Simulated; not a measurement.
Reaction (redistribution): `C=N[SiH2][GeH3]` + `C=C(Br)N[SiH3]` → `C=N[SiH2]N[SiH3]` + `C=[C]([GeH3])Br`

Program: an electronic-structure code. Geometries: PBE0-D4/def2-TZVP. ΔE: electronic, gas phase. CBS: MP2 limit from def2 TZ/QZ plus the TZ coupled-cluster correction, frozen cores. DFT in def2-TZVPP. For Br, Ge outer-core shells are correlated without core-valence functions, which leaves a few kJ/mol of doubt a bond. Scalar relativity is left out up to krypton. One conformer a species, not always the lowest.

`C=N[SiH2][GeH3]`:

Cartesian coordinates in Å:
```
C -1.077 1.574 1.357
N -1.140 0.865 0.320
Si -0.473 -0.742 0.189
Ge 1.277 -0.671 -1.419
H -0.615 1.250 2.303
H -1.501 2.585 1.361
H 0.049 -1.245 1.499
H -1.559 -1.644 -0.274
H 0.754 -0.202 -2.785
H 2.382 0.296 -0.960
H 1.902 -2.067 -1.590
```

`C=C(Br)N[SiH3]`:

```xyz
11

C    -1.659   -0.041   -0.420
C    -0.617   -0.867   -0.458
Br   -0.867   -2.675   -0.990
N     0.682   -0.577   -0.122
Si    1.199    0.901    0.633
H    -1.521    1.002   -0.154
H    -2.655   -0.381   -0.650
H     1.359   -1.276   -0.374
H     0.961    2.080   -0.240
H     2.652    0.726    0.869
H     0.464    1.107    1.906
```

`C=N[SiH2]N[SiH3]`:

```xyz
13

C    -1.994   -0.565   -1.600
N    -1.068   -1.169   -1.002
Si   -0.564   -0.782    0.624
N     1.099   -0.362    0.689
Si    1.799    1.204    0.492
H    -2.576    0.263   -1.163
H    -2.273   -0.846   -2.623
H    -1.349    0.374    1.149
H    -0.793   -2.008    1.427
H     1.743   -1.141    0.700
H     2.593    1.315   -0.762
H     0.678    2.176    0.446
H     2.705    1.541    1.623
```

`C=[C]([GeH3])Br`:

```xyz
9

C    -0.495   -1.495    0.274
C    -0.046   -0.490   -0.462
Ge    0.339    1.301    0.200
Br    0.270   -0.742   -2.320
H    -0.697   -2.479   -0.135
H    -0.674   -1.345    1.334
H    -0.543    2.311   -0.545
H     1.818    1.621   -0.052
H     0.030    1.318    1.705
```

```
           species  B2PLYP energy (Eh)
 `C=N[SiH2][GeH3]`         -2463.02002
  `C=C(Br)N[SiH3]`         -2997.65870
`C=N[SiH2]N[SiH3]`          -731.16291
 `C=[C]([GeH3])Br`         -4729.54641
```

Q: Work out ΔE.

A: ΔE = (-731.16291) + (-4729.54641) − (-2463.02002) − (-2997.65870) = -0.03060 Eh = -80.3 kJ/mol. CCSD(T)/CBS gives -86.3 kJ/mol.

Largest T1 diagnostic among the species: 0.013.

From PBE to PBE0 (25 % exact exchange), in def2-TZVPP and without D4, ΔE moves by −8.7 kJ/mol. In def2-TZVPP, CCSD(T) changes the Hartree–Fock value by +11.9 kJ/mol (the triples alone add +2.1 kJ/mol) and MP2 changes it by +7.9 kJ/mol.

Wall-clock times of runs on species here (9 to 13 atoms): PBE0-D4/def2-TZVPP single point (4 runs), 3.4 to 4.9 s each; PBE0-D4/def2-TZVP relaxation (4 runs), 33 to 86 s each; CCSD(T)/def2-TZVPP single point (4 runs), 2.7 to 5.9 min each; PBE0-D4/def2-TZVP vibrational analysis, 3.5 min. They ran on 4 threads of Arm Neoverse V1 or Intel Xeon Platinum 8175M. The hosts were shared, and the program was a development build.
